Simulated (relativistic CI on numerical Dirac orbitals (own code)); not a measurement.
**Level scheme of Cf LXXII**

Method of calculation: Dirac-Coulomb-Breit CI, orbitals from a KLI potential per configuration, QED by a radiative potential, unscaled Slater integrals (own radial code, finite nucleus).

Configuration list (outside the closed core [Ne]): 3s²3p⁶3d⁹, 3s²3p⁵3d¹⁰, 3s3p⁶3d¹⁰, 3s²3p⁶3d⁸4s, 3s²3p⁶3d⁸4p, 3s²3p⁴3d¹⁰4s, 3s²3p⁶3d⁸4d, 3s²3p⁵3d⁹4s, 3s²3p⁶3d⁸4f, 3s²3p⁴3d¹⁰4p, 3s²3p⁴3d¹⁰4d, 3s²3p⁵3d⁹4p, 3s²3p⁶3d⁷4s², 3s3p⁵3d¹⁰4s, 3s²3p⁶3d⁷4s4p, 3s²3p⁵3d⁹4d. Levels of other configurations are missing.

```
No.  Configuration  Term     J   E (Ry)   %  Landé g  Lifetime (s)
 41    3s²3p⁶3d⁸4p   ²P°   1/2  279.021  60    1.004      1.81e-13
 42    3s²3p⁶3d⁸4p   ²P°   3/2  279.132  51    1.203      1.90e-14
 43    3s²3p⁶3d⁸4p   ⁴G°   5/2  281.088  47    0.761      1.00e-13
 44    3s²3p⁶3d⁸4p   ²P°   3/2  281.201  55    1.324      7.92e-14
 45    3s²3p⁶3d⁸4p   ²D°   3/2  281.632  42    0.816      1.69e-14
 46    3s²3p⁶3d⁸4p   ²P°   1/2  283.936  56    0.649      3.42e-14
 47    3s²3p⁵3d⁹4s   ⁴F°   9/2  289.328  99    1.311      4.55e-13
 48    3s²3p⁵3d⁹4s   ²F°   7/2  289.848  73    1.145      1.17e-14
 49    3s²3p⁵3d⁹4s   ²D°   5/2  290.645  49    1.338      3.06e-14
 50    3s²3p⁵3d⁹4s   ²D°   3/2  290.807  52    1.018      2.46e-14
 51    3s²3p⁵3d⁹4s   ⁴D°   7/2  292.282  73    1.334      4.03e-14
 52    3s²3p⁵3d⁹4s   ²D°   5/2  292.716  57    1.121      1.40e-14
 53    3s²3p⁶3d⁸4d    ⁴P   5/2  293.470  37    1.335      1.88e-13
 54    3s²3p⁵3d⁹4s   ²P°   1/2  293.607  78    0.821      1.52e-13
 55    3s²3p⁵3d⁹4s   ²P°   3/2  293.608  63    1.393      1.55e-14
 56    3s²3p⁶3d⁸4d    ⁴F   7/2  293.865  30    1.195      1.68e-13
 57    3s²3p⁶3d⁸4d    ²H  11/2  294.021  46    1.077      1.38e-13
 58    3s²3p⁶3d⁸4d    ⁴G   9/2  294.251  31    1.122      1.45e-13
 59    3s²3p⁶3d⁸4d    ²D   3/2  294.684  45    1.058      1.76e-13
 60    3s²3p⁶3d⁸4d    ²F   5/2  294.811  39    1.063      1.61e-13
 61    3s²3p⁶3d⁸4d    ²G   7/2  295.284  42    1.023      1.36e-13
 62    3s²3p⁶3d⁸4d    ⁴P   1/2  295.338  35    1.524      1.49e-13
 63    3s²3p⁶3d⁸4p   ⁴G°   9/2  296.402  68    1.149      1.68e-13
 64    3s²3p⁶3d⁸4p   ⁴D°   5/2  296.454  46    1.101      9.48e-14
 65    3s²3p⁶3d⁸4p   ⁴F°   7/2  296.606  57    1.136      9.43e-14
 66    3s²3p⁶3d⁸4p   ⁴D°   3/2  296.616  47    0.934      2.39e-14
 67    3s²3p⁶3d⁸4p   ⁴P°   5/2  297.364  44    1.252      6.40e-14
 68    3s²3p⁶3d⁸4d    ²D   3/2  297.394  59    0.817      1.44e-13
 69    3s²3p⁶3d⁸4p   ⁴D°   7/2  297.470  44    1.178      1.14e-13
 70    3s²3p⁶3d⁸4p   ²D°   3/2  297.637  34    1.055      2.60e-14
 71    3s²3p⁶3d⁸4p   ²H°  11/2  297.677  83    1.103      1.71e-13
 72    3s²3p⁶3d⁸4p   ²P°   1/2  297.754  43    0.775      2.64e-14
 73    3s²3p⁶3d⁸4p   ²F°   5/2  297.868  79    0.904      1.68e-14
 74    3s²3p⁶3d⁸4p   ²P°   1/2  298.182  41    1.381      3.43e-14
 75    3s²3p⁶3d⁸4p   ²G°   7/2  298.195  45    1.040      1.10e-13
 76    3s²3p⁶3d⁸4p   ⁴D°   5/2  298.274  58    1.301      1.44e-13
 77    3s²3p⁶3d⁸4p   ²G°   9/2  298.421  67    1.073      1.62e-13
 78    3s²3p⁶3d⁸4p   ⁴S°   3/2  298.534  40    1.466      1.11e-13
 79    3s²3p⁶3d⁸4d    ⁴H  13/2  300.807  83    1.187      1.10e-12
 80    3s²3p⁶3d⁸4d    ²F   7/2  300.846  43    1.193      7.29e-13
 81    3s²3p⁶3d⁸4d    ²P   3/2  300.869  53    1.182      8.27e-13
 82    3s²3p⁶3d⁸4d    ⁴G  11/2  301.125  65    1.189      1.09e-12
 83    3s²3p⁵3d⁹4p    ⁴D   7/2  301.305  43    1.280      4.80e-13
 84    3s²3p⁵3d⁹4p    ²G   9/2  301.376  32    1.159      4.37e-13
 85    3s²3p⁶3d⁸4d    ⁴F   9/2  301.441  37    1.187      5.93e-13
 86    3s²3p⁶3d⁸4d    ²D   5/2  301.693  51    1.178      8.17e-13
 87    3s²3p⁶3d⁸4d    ²F   7/2  302.024  53    1.181      9.71e-13
 88    3s²3p⁶3d⁸4d    ⁴F   9/2  302.332  46    1.183      1.05e-12
 89    3s²3p⁵3d⁹4p    ²P   3/2  302.457  31    1.282      1.93e-13
 90    3s²3p⁶3d⁸4d    ²P   1/2  302.473  52    1.245      9.54e-13
 91    3s²3p⁵3d⁹4p    ²F   5/2  302.579  39    1.073      1.75e-13
 92    3s²3p⁶3d⁸4d    ²P   3/2  302.602  48    1.186      7.68e-13
 93    3s²3p⁶3d⁸4d    ²D   5/2  304.151  39    1.180      5.85e-13
 94    3s²3p⁵3d⁹4p    ²F   7/2  304.275  38    1.146      1.08e-13
 95    3s²3p⁵3d⁹4p    ⁴P   5/2  304.282  32    1.313      9.85e-14
 96    3s²3p⁶3d⁸4d    ²D   5/2  304.718  52    1.191      7.92e-13
 97    3s²3p⁵3d⁹4p    ²P   1/2  305.434  41    1.271      1.37e-13
 98    3s²3p⁵3d⁹4p    ²D   3/2  305.514  54    0.948      1.33e-13
 99    3s²3p⁵3d⁹4s   ⁴D°   5/2  309.795  42    1.238      8.76e-14
100    3s²3p⁵3d⁹4s   ⁴D°   3/2  309.933  39    0.967      1.94e-14
101    3s²3p⁵3d⁹4s   ⁴P°   1/2  310.605  78    2.098      1.67e-13
102    3s²3p⁵3d⁹4s   ²F°   7/2  310.751  56    1.167      1.65e-13
103    3s²3p⁵3d⁹4s   ²D°   3/2  310.889  35    1.233      1.85e-14
104    3s²3p⁵3d⁹4s   ²F°   5/2  311.004  68    0.894      1.05e-14
105    3s²3p⁵3d⁹4s   ²P°   1/2  311.087  70    0.578      1.04e-14
106    3s²3p⁶3d⁸4d    ⁴D   3/2  312.305  40    1.141      1.58e-13
107    3s²3p⁶3d⁸4d    ⁴H   9/2  312.690  60    0.967      1.35e-13
108    3s²3p⁶3d⁸4d    ⁴F   5/2  312.748  36    0.985      1.64e-13
109    3s²3p⁶3d⁸4d    ⁴G   7/2  312.783  50    1.002      1.39e-13
110    3s²3p⁶3d⁸4d    ⁴D   1/2  313.206  72    0.326      1.82e-13
```

Energies count from the lowest computed level; ° marks odd parity; lifetimes are radiative, by E1, M1, E2, M2 decay to levels of this space only.

The mean weight of the leading LS term, summed over parents, in these 70 levels is 51 %, and that of the leading jj configuration (from the same eigenvectors) 97 %, so jj coupling describes them better and the LS labels are nominal.

At this charge energies of transitions that change n are usually good to better than 1 %, and those within a shell (Δn = 0) to a few per cent.

LS names give the leading component of a level, which can be under half, so a name can repeat, a term be missing and a line seem to break the LS rules.

Time and hardware: the run behind this took 0.49 s (wall time) on one thread (processor not recorded).
